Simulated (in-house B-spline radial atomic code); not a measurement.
Whole-atom quantities along the 104-electron series, configuration [Rn] 5f14 6d4. Breit and QED terms are first order and not part of the total energy; the density at the nucleus is averaged over the nuclear charge. Computed with an all-electron radial atomic-structure program (B-spline basis): Dirac-Hartree-Fock, average of the configuration, finite nuclei.

For ions that NIST doesn't list, the configuration is carried over from the isoelectronic series.

```csv
ion,Z,E/Z² (Eh),Σ<r²> (bohr²),n(0)/Z³ (bohr⁻³),Lamb diamagnetic shielding (ppm),repulsion over attraction,Breit energy (eV),vacuum polarisation (eV),Dirac less non-relativistic energy (Eh)
Bh3+,107,-3.6482,52.469,15.406,18748.3,0.12761,1752.42,-567.17,-5035.54
Hs4+,108,-3.6724,47.838,16.37,19120.6,0.12633,1817.37,-605.91,-5283.4
Mt5+,109,?,?,?,?,?,?,?,?
Ds6+,110,?,?,?,?,?,?,?,?
Rg7+,111,-3.7464,38.407,19.421,20291.5,0.1223,2025.58,-738.55,-6094.7
Cn8+,112,-3.7717,36.098,20.612,20703.5,0.12089,2099.89,-789.65,-6390.54
Fl10+,114,?,?,?,?,?,?,?,?
Mc11+,115,-3.85,30.569,24.842,22015.5,0.11651,2339.25,-968.24,-7363.86
Lv12+,116,-3.8769,29.066,26.437,22480.1,0.115,2424.88,-1036.99,-7718.73
Ts13+,117,-3.9043,27.692,28.214,22961,0.11347,2513.79,-1111.61,-8090.92
Og14+,118,-3.9322,26.429,30.134,23458.6,0.11192,2606.08,-1192.21,-8480.79
```

Task: Fill in the row of Mt5+.

Result: E/Z² (Eh): -3.6967; Σ<r²> (bohr²): 44.138; n(0)/Z³ (bohr⁻³): 17.259; Lamb diamagnetic shielding (ppm): 19500; repulsion over attraction: 0.12502; Breit energy (eV): 1884.37; vacuum polarisation (eV): -646.68; Dirac less non-relativistic energy (Eh): -5541.29.

Task: Fill in the row of Ds6+.

Result: E/Z² (Eh): -3.7214; Σ<r²> (bohr²): 41.052; n(0)/Z³ (bohr⁻³): 18.258; Lamb diamagnetic shielding (ppm): 19889.9; repulsion over attraction: 0.12368; Breit energy (eV): 1953.71; vacuum polarisation (eV): -690.71; Dirac less non-relativistic energy (Eh): -5811.37.

Task: Fill in the row of Fl10+.

Result: E/Z² (Eh): -3.8235; Σ<r²> (bohr²): 32.221; n(0)/Z³ (bohr⁻³): 23.287; Lamb diamagnetic shielding (ppm): 21564.2; repulsion over attraction: 0.11799; Breit energy (eV): 2256.55; vacuum polarisation (eV): -903.95; Dirac less non-relativistic energy (Eh): -7024.13.

Task: With what power of Z does the column «Breit energy (eV)» change over this range?

Result: A fit of the logarithm of its size against log Z from Z = 107 to 118 has slope 4.05.

Timing: 22 timed runs behind this took 0.09 to 2.8 s of wall time each (median 0.82 s), on one thread (processor not recorded).
